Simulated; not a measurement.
Harmonic frequencies (cm⁻¹) at PBE0-D4/def2-TZVP from the program: 90, 160, 268, 294, 350, 403, 455, 579, 686, 790, 824, 928, 977, 1005, 1025, 1075, 1125, 1172, 1241, 1276, 1349, 1462, 2589, 2693, 3159, 3213, 3255.

Question: Which molecule is it?
A. `C=CCB(Cl)Cl`
B. `B[C@]1(Cl)C[C@H]1Cl`
C. `N=[CH][Al]1[CH2][CH2]1`
D. `C[B]1[AlH][CH]1F`

Answer: B.

Wall times of runs on species here: PBE0-D4/def2-TZVP vibrational analysis (4 runs), 1.7 to 4.9 min each. They ran on 2 to 4 threads of Arm Neoverse V2 or virtual AMD Turin (where recorded). Some shared hosts; development build.
